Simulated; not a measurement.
Consider the ligand exchange at the In–N bond: `CC(C)(C)[NH][In]([Cl])[Cl]` + `[SiH3]N[SiH3]` → `[SiH3][N]([SiH3])[In]([Cl])[Cl]` + `CC(C)(C)N`.

Isolated molecules relaxed with PBE0-D4/def2-TZVP; ΔE leaves out vibrations. CCSD(T)/CBS adds triple-zeta CCSD(T) − MP2 to the extrapolated MP2 energy (def2 sets, frozen cores). This one scheme is used for every species. Functionals use def2-TZVPP. B3LYP here is the variant with VWN-RPA as its local correlation; programs differ in this. Elements past krypton have def2 core potentials. For In outer-core shells are correlated without core-valence functions, which leaves a few kJ/mol of doubt a bond. Each species was taken in one conformer, which may not be the lowest.

```
        level  ΔE (kJ/mol)  difference from CCSD(T)/CBS
  LDA (SPW92)         -1.3                          9.7
      BLYP-D4         -2.1                          8.9
   r2SCANh-D4         -8.4                          2.6
   r2SCAN0-D4         -9.7                          1.3
      ωB97X-V         -8.8                          2.2
      ωB97M-V         -8.8                          2.2
          PBE         -4.7                          6.3
         BLYP         -1.6                          9.4
        B3LYP         -4.6                          6.4
MP2/CBS(def2)        -10.1                          0.9
  CCSD(T)/CBS        -11.0                            0
```

Largest T1 diagnostic among the species: 0.013.

From BLYP to BHLYP (50 % exact exchange), in def2-TZVPP and without D4, ΔE moves by −6.8 kJ/mol. Leaving LDA and LC-ωPBE aside and taking each functional with its dispersion term where it has one, the values, not all of them listed here, spread over 9.3 kJ/mol, from BHLYP-D4 to BLYP-D4. LDA lies +3.4 kJ/mol from PBE without D4.

CCSD(T)/CBS has its own doubt, a few kJ/mol and more with outer-core shells, so smaller differences from it don't rank the levels.

Wall-clock times of runs on species here (10 to 18 atoms): BLYP-D4/def2-TZVPP single point (4 runs), 2.6 to 9 s each on 2 to 5 threads, plus one NVIDIA H100 GPU for 2 of the runs; PBE0-D4/def2-TZVP vibrational analysis (3 runs), 85 s to 5.1 min each on 2 to 4 threads, plus one NVIDIA H100 GPU for one of the runs. The processor was AMD EPYC 7R13 (where recorded). Some hosts and some GPUs were shared, and the program was a development build.
